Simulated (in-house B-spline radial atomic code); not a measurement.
Ds⁵⁺. Computed with a B-spline radial atomic code. Model: all-electron spherical atom, spin shells full or empty, radial basis limit, no spin-orbit coupling, Breit or QED, empty-state partial waves extrapolated as (l+1/2)^-4, RPA, G0W0 and static COHSEX of the highest shell as one setting changes (uncorrelated shells keep exact exchange).

Without the two-electron picture change, core correlation of heavy ions comes too large.

Given: element Ds; charge 5; filled core Rn; hamiltonian one-electron scalar X2C; mean-field start PBE; highest l of empty states 9; nuclear rms radius 6.0522 fm; highest mean-field shell 6d up.

Shell: 5f 7 7, 6d 5 0 (electrons up and down).

```tsv
lowest nl shells left uncorrelated	RPA correlation energy (hartree)	G0W0 level (eV)	G0W0 minus most complete (meV)	COHSEX level (eV)	linearised minus solved G0W0 (meV)
0	-10.327	-70.387	0	-72.648	728.1
1	-9.8993	-70.387	0	-72.648	728.1
2	-9.6445	-70.387	0.2	-72.648	728.1
3	-8.9392	-70.386	0.7	-72.649	728.2
4	-8.7266	-70.386	1	-72.648	728.2
5	?	?	?	?	?
6	-6.9219	-70.383	3.7	-72.643	728.5
7	?	?	?	?	?
8	-6.1358	-70.383	4	-72.641	728.6
9	-5.079	-70.391	-4.2	-72.658	727.3
10	-3.537	-70.361	25.9	-72.585	731.1
11	-3.383	-70.362	25.4	-72.588	731
12	-2.881	-70.368	18.9	-72.607	730.2
13	-1.9758	-70.403	-15.5	-72.654	731.4
14	-1.7841	-70.408	-20.7	-72.662	745.4
15	-0.44911	-70.247	139.7	-72.051	802.4
16	-0.13608	-70.272	115.4	-71.702	902.1
```

Problem. What follows for lowest nl shells left uncorrelated = 7?

Solution. RPA correlation energy -6.7284 hartree; G0W0 level -70.383 eV; G0W0 minus most complete 3.8 meV; COHSEX level -72.642 eV; linearised minus solved G0W0 728.6 meV.

Problem. What follows for lowest nl shells left uncorrelated = 5?

Solution. RPA correlation energy -8.0588 hartree; G0W0 level -70.385 eV; G0W0 minus most complete 1.6 meV; COHSEX level -72.649 eV; linearised minus solved G0W0 728.3 meV.

Run times: 17 timed runs behind this took 2.4 to 23 s of wall time each (median 12 s), on one thread of Arm Neoverse N1. The hosts were shared with other jobs, which can slow a run.
